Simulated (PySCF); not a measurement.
## Computed vibrations of [Pb(mal)]3+

[Pb(mal)]3+ (singlet). PySCF 2.14.0, RKS PBE0, Pb def2-SVP with ECP60, O def2-SVP, C def2-SVP, H def2-SVP; non-relativistic Hamiltonian with scalar-relativistic core potentials where named; density fitting; no spin-orbit coupling. Central differences of gradients.

```xyz
9

Pb    0.0000    0.0000   -0.8410
O     1.3480    0.0000    1.6283
O    -1.3480    0.0000    1.6283
C     1.3502    0.0000    2.8395
C    -1.3502    0.0000    2.8395
C     0.0000    0.0000    3.5808
H     2.2777    0.0000    3.4553
H    -2.2777    0.0000    3.4553
H     0.0000    0.0000    4.6946
```

Run from Python with OMP_NUM_THREADS=2. Where DIIS fails, smearing, a level shift and second-order steps follow.
It took 100 s on 2 threads of Arm Neoverse V1, with other jobs on the host.

(1) What are the harmonic wavenumbers and infrared intensities?

(2) Is this a minimum?

## Answers

(1) Modes are labelled in C2v; negative numbers are unstable modes, those under 60 cm⁻¹ near the noise; a finer grid moves soft modes by up to 10 cm⁻¹.
```tsv
cm⁻¹	km/mol	symmetry
-556	–	a2
-278	–	b1
57	7.3	b2
80	5.1	a1
162	51.2	b1
281	0.0	a2
292	2.1	a1
411	68.2	b2
602	11.7	b1
740	43.6	a1
850	34.4	a1
960	0.0	b2
1097	5.9	b1
1326	20.4	b2
1372	3.0	b2
1379	38.6	a1
1733	33.6	b2
1766	130.1	a1
3078	5.5	a1
3078	71.8	b2
3083	142.3	a1
```

(2) No: 2 unstable; the lowest moves the atoms so:
```
Pb   0.00  0.00  0.00
O    0.00 -0.03  0.00
O    0.00  0.03  0.00
C    0.00 -0.06  0.00
C    0.00  0.06  0.00
C    0.00  0.00  0.00
H    0.00  0.70  0.00
H    0.00 -0.70  0.00
H    0.00  0.00  0.00
```
